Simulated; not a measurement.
Values are calculated unless marked as measured or tabulated.
Sr IX, configuration [Ar] 3d9 4s2 4p1 (not the ground configuration). Code: a radial shooting solver on a logarithmic mesh with Libxc functionals. Model: scalar-relativistic Kohn-Sham, BLYP, spin-polarised, spherical densities, finite nucleus; open shells are filled with parallel spins first (spin-orbit coupling, left out, can overturn this in heavy ions); Fermi nuclear charge, rms radius 4.224 fm.

Normalised radial functions P(r) = r R(r), r in bohr:

```
   r/bohr * 3d up, o 4s down, + 4p up (the largest magnitude, 1.42, reaches the edge; | marks zero, & curves that meet)
 0.004705                             & o
 0.006908                             &  o
  0.01014                             &   o
  0.01477                             *+  o
  0.02169                             * + o
  0.03184                             *  &
  0.04674                             |&   +
  0.06862                         o   |  *  +
  0.09995                      o      |      &
   0.1467                       o     |  +         *
   0.2154                         +   | o                  *
   0.3163                   +         |          o               *
   0.4606                     +       |       o                 *
   0.6763                      o      |    +            *
   0.9929         o                   |       *         +
    1.458             o               | *              +
    2.123                        o    *      +
    3.117                            o*+
```

3d up: eigenvalue -274.35 eV, 0 radial nodes, <r> = 0.479 bohr, 90 % of the charge inside 0.769 bohr. 4s down: eigenvalue -154.94 eV, 3 radial nodes at r = 0.0499, 0.202, 0.580 bohr, <r> = 1.18 bohr, 90 % of the charge inside 1.68 bohr. 4p up: eigenvalue -134.53 eV, 2 radial nodes at r = 0.180, 0.592 bohr, <r> = 1.26 bohr, 90 % of the charge inside 1.81 bohr.

Run time: the calculation behind this took 0.17 s on one thread (processor not recorded).
